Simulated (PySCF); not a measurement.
Ga(OH)2(SiH3) (GaH₅O₂Si), SMILES [OH][Ga]([OH])[SiH3]. Heavy atoms are numbered as in [Ga:1]([OH:2])([OH:4])[SiH3:6]. Hydrogens are named by the atom that carries them.

The structure is a stationary point at B3LYP-D3(BJ)/def2-SVP. The structure was generated by enumeration; whether it is a known compound was not checked. The values are those of a single conformer.

Level of theory: PySCF with PBE/def2-TZVP.

Atomic charges (e), one atom of each kind:

```
atom        Löwdin  meta-Löwdin  Mulliken    IAO
----------  ------  -----------  --------  -----
Ga1           0.01         0.69      0.48   0.78
O2 (OH)      -0.19        -0.68     -0.50  -0.73
H on O2       0.16         0.33      0.29   0.35
Si6 (SiH3)    0.10         0.15     -0.06   0.20
H on Si6     -0.01        -0.05      0.00  -0.07
```
